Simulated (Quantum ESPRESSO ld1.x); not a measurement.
The numbers below are computed, except where a source is named.
All-electron atom: Pa4+ in [Rn] 5f1 (the NIST ground configuration). Level of theory: scalar-relativistic Kohn-Sham, LDA (Slater exchange, VWN5 correlation), spin-polarised, spherical densities, point nucleus; open shells are filled with parallel spins first (ld1.x of Quantum ESPRESSO 7.5).

Normalised radial functions P(r) = r R(r), r in bohr:

r	6s up	6s down
0.001536	0.0851	0.0849
0.002065	0.0996	0.0994
0.002754	0.1135	0.1133
0.003702	0.1253	0.1251
0.004938	0.1313	0.1310
0.006639	0.1269	0.1266
0.008854	0.1065	0.1063
0.0119	0.0631	0.0630
0.016	-0.0055	-0.0055
0.02135	-0.0894	-0.0892
0.0287	-0.1687	-0.1684
0.03828	-0.1968	-0.1964
0.05146	-0.1267	-0.1265
0.06864	0.0447	0.0446
0.09229	0.2349	0.2344
0.1241	0.2527	0.2521
0.1655	-0.0006	-0.0007
0.2225	-0.3346	-0.3339
0.2968	-0.3122	-0.3115
0.399	0.1731	0.1728
0.5321	0.5590	0.5578
0.7154	0.2628	0.2615
0.9619	-0.5211	-0.5208
1.283	-0.9897	-0.9883
1.725	-0.8322	-0.8325
2.301	-0.4044	-0.4064
3.093	-0.1065	-0.1078
4.125	-0.0144	-0.0148
5.546	-0.0007	-0.0008

6s up: eigenvalue -81.999 eV, 5 radial nodes at r = 0.0157, 0.0643, 0.165, 0.365, 0.795 bohr, <r> = 1.47 bohr, 90 % of the charge inside 2.08 bohr. 6s down: eigenvalue -81.439 eV, 5 radial nodes at r = 0.0157, 0.0643, 0.165, 0.365, 0.795 bohr, <r> = 1.48 bohr, 90 % of the charge inside 2.09 bohr.

Cost: the calculation behind this took 0.81 s on one thread (processor not recorded).
